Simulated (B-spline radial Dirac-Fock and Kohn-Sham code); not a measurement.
Core and valence levels of Rf⁷⁵⁺

System: Rf⁷⁵⁺, [Ar] 3d10 4s1 (predicted ground configuration); nuclear rms radius 5.9532 fm (A = 267).

The run's input, task.json:

```json
{"items": [{
  "Z": 104,
  "q": 75,
  "cfg": [[1, 0, 2], [2, 0, 2], [2, 1, 6], [3, 0, 2], [3, 1, 6], [3, 2, 10], [4, 0, 1]],
  "A": 267,
  "rrms": 5.9532,
  "do": ["binding"]
}]}
```

Run with: `python xray_run.py task.json out`

Calculated with an atomic code on a B-spline grid, using multi-electron Dirac-Fock with separately optimised hole states, Breit and Lamb-shift corrections added in first order. Correlation energy is missing from these numbers. Energies are counted from the vacuum level. Subshells whose hole state is unreliable or did not converge are left out.

All terms are in eV, carry their sign (relaxation lowers the binding energy) and add up to the binding energy; ⟨r⟩ is the mean radius of the orbital in the initial state.

```csv
subshell,−ε (Koopmans),relaxation,Gaunt,retardation,QED,binding energy,⟨r⟩ (bohr)
1s,163501.0,-68.48,-818.63,78.77,-400.82,162291.9,0.011
2s,36521.7,-25.12,-109.46,9.05,-72.81,36323.3,0.046
2p1/2,35558.9,-28.86,-180.61,14.70,-11.21,35352.9,0.037
2p3/2,28318.4,-21.11,-106.13,27.09,-10.88,28207.4,0.048
3p1/2,12839.5,-4.86,-41.18,2.92,-3.46,12792.9,0.111
3p3/2,11024.8,-3.18,-24.16,6.40,-3.48,11000.3,0.130
3d3/2,10402.7,-4.79,-19.08,2.10,0.75,10381.7,0.111
3d5/2,10061.1,-4.09,-14.07,2.30,-0.02,10045.2,0.117
4s,6586.5,-0.34,-9.52,1.12,-6.22,6571.5,0.236
```

For the deepest level, K (1s), the Breit terms make up -0.456 % of the binding energy, QED -0.247 % and orbital relaxation -0.042 %.

Going to the tabulated ground configuration of the next ion removes an electron from N1 (4s), computed at 6571.5 eV. NIST lists 6570 ± 100 eV as the ionisation energy of this species (theoretical), -1.52 eV from the computed value, within the stated uncertainty.
